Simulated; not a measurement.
Basis sets compared for closo-1,6-C2B4 (C₂H₆B₄). Total charge 0; singlet. Geometry PBE-D4/def2-SVP. The program on 4 threads of Arm Neoverse V2 on a shared host; times are rough, and most runs start from earlier orbitals.

```xyz
12

C     0.591    0.079    0.911
B    -0.974    0.415    0.596
B    -0.304   -1.139    0.296
C    -0.591   -0.079   -0.911
B     0.304    1.139   -0.296
B     0.974   -0.415   -0.596
H     1.186    0.158    1.828
H    -1.936    0.825    1.185
H    -0.605   -2.263    0.587
H    -1.186   -0.158   -1.828
H     0.605    2.263   -0.587
H     1.936   -0.825   -1.185
```

Binding counts from free atoms (C triplet, B doublet, H doublet) in the same basis, without a counterpoise term.

```tsv
level	functions	energy (Eh)	HOMO (eV)	LUMO (eV)	binding per atom (eV)	wall time
HF/STO-3G	36	-175.7819	-8.50	8.13	4.51	0.1 s
HF/6-31G	66	-177.8349	-9.72	4.41	3.20	0.25 s
PBE-D4/def2-SVP	114	-178.8575	-6.84	-0.39	4.62	0.8 s
PBE-D4/def2-TZVP	222	-179.0383	-6.85	-0.47	4.55	1.6 s
PBE0-D4/def2-SVP	114	-178.9004	-7.84	0.57	4.58	0.9 s
PBE0-D4/def2-TZVP (with forces)	222	-179.0777	-7.82	0.49	4.51	3 s
ωB97M-V/def2-TZVP	222	-179.2086	-9.88	2.13	4.43	6.5 s
```

Question: Estimate the rows for PBE-D4/def2-TZVPD, PBE0-D4/def2-TZVPD, ωB97M-V/def2-TZVPD.

Answer: 
| level | functions | energy (Eh) | HOMO (eV) | LUMO (eV) | binding per atom (eV) | wall time |
| --- | --- | --- | --- | --- | --- | --- |
| PBE-D4/def2-TZVPD | 275 | -179.0389 | -6.86 | -0.49 | 4.55 | 2.5 s |
| PBE0-D4/def2-TZVPD | 275 | -179.0782 | -7.82 | 0.32 | 4.51 | 3 s |
| ωB97M-V/def2-TZVPD | 275 | -179.2089 | -9.88 | 0.73 | 4.43 | 10 s |
